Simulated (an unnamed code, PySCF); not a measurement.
C2H7FSi3, SMILES F[SiH2]C#C[SiH2][SiH3].

The structure is a stationary point at PBE-D3(BJ)/def2-SVP. The structure was generated by enumeration, and PubChem lists no compound with its InChIKey, so it may never have been made.

Vertical ionisation energy (IE) and electron affinity (EA) in eV. Rows of orbital energies are one-electron estimates. Where ΔSCF, EOM or ADC give a negative EA the extra electron is unbound and the value depends on the basis.

```tsv
level	IE	EA
−ε(HOMO), −ε(LUMO), CAM-B3LYP/def2-TZVP (PySCF)	9.32	0.33
−ε(HOMO), −ε(LUMO), PBE/def2-TZVP (PySCF)	6.98	2.30
ΔSCF, ωB97X-V/def2-SVPD (unnamed code), final states of multiplicity 2 and 2	10.11	-0.41
ΔSCF, PBE/def2-SVPD (unnamed code), final states of multiplicity 2 and 2	9.53	0.03
```

What vertical singlet–triplet gap does ΔSCF give with ωB97X-V/def2-SVPD (unnamed code) and with PBE/def2-SVPD (unnamed code)? (An estimate is asked for; the answer gives what the named calculation found.)

4.62 and 4.29 eV (triplet above singlet where positive).
